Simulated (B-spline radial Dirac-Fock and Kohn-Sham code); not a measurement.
## X-ray scattering factor of Sg²⁹⁺

System: Sg²⁹⁺ in the configuration [Xe] 4f14 5d9 (predicted ground configuration).

Input of the calculation (task.json; shells as n, l, electrons):

```json
{"items": [{
  "Z": 106,
  "q": 29,
  "cfg": [[1, 0, 2], [2, 0, 2], [2, 1, 6], [3, 0, 2], [3, 1, 6], [3, 2, 10], [4, 0, 2], [4, 1, 6], [4, 2, 10], [4, 3, 14], [5, 0, 2], [5, 1, 6], [5, 2, 9]],
  "A": 269,
  "rrms": 5.9666,
  "do": ["scatter"],
  "s": [0.0, 0.05, 0.06, 0.08, 0.1, 0.12, 0.15, 0.19, 0.24, 0.3, 0.38, 0.47, 0.59, 0.73, 0.91, 1.14, 1.42, 1.77, 2.21, 2.76, 3.45, 4.3, 5.37],
  "pz": [0, 0.1, 0.2, 0.3, 0.4, 0.5, 0.6, 0.8, 1.0, 1.2, 1.4, 1.6, 1.8, 2.0, 2.5, 3.0, 4.0, 5.0, 7.0, 10.0, 15.0, 20.0, 30.0, 40.0, 60.0, 100.0],
  "hv_scatter": [2000, 5000, 8047.8, 30000, 50000, 100000, 500000, 1000000]
}]}
```

Command: `python xray_run.py task.json out`

The computed values come from a radial finite-basis atomic code: relativistic Hartree-Fock (Dirac-Fock) wave functions, averaged over the configuration. f₀ is the Fourier transform of the spherical electron density, S the Waller-Hartree incoherent function, and s = sin θ/λ.

| s (Å⁻¹) | f₀ | S |
| --- | --- | --- |
| 0 | 77.000 | 0.000 |
| 0.05 | 76.829 | 0.138 |
| 0.06 | 76.754 | 0.199 |
| 0.08 | 76.564 | 0.352 |
| 0.1 | 76.322 | 0.546 |
| 0.12 | 76.027 | 0.781 |
| 0.15 | 75.489 | 1.204 |
| 0.19 | 74.604 | 1.890 |
| 0.24 | 73.244 | 2.914 |
| 0.3 | 71.285 | 4.334 |
| 0.38 | 68.223 | 6.437 |
| 0.47 | 64.352 | 8.930 |
| 0.59 | 58.870 | 12.248 |
| 0.73 | 52.581 | 15.973 |
| 0.91 | 45.399 | 20.524 |
| 1.14 | 38.167 | 25.922 |
| 1.42 | 31.739 | 31.549 |
| 1.77 | 25.726 | 37.060 |
| 2.21 | 20.052 | 42.551 |
| 2.76 | 15.636 | 48.344 |
| 3.45 | 12.813 | 54.327 |
| 4.3 | 10.408 | 59.585 |
| 5.37 | 7.760 | 63.803 |

f₀ starts at the number of electrons, 77, and has fallen to half at s ≈ 1.13 Å⁻¹. The sum of ⟨r²⟩ over the electrons is 9.283 bohr².
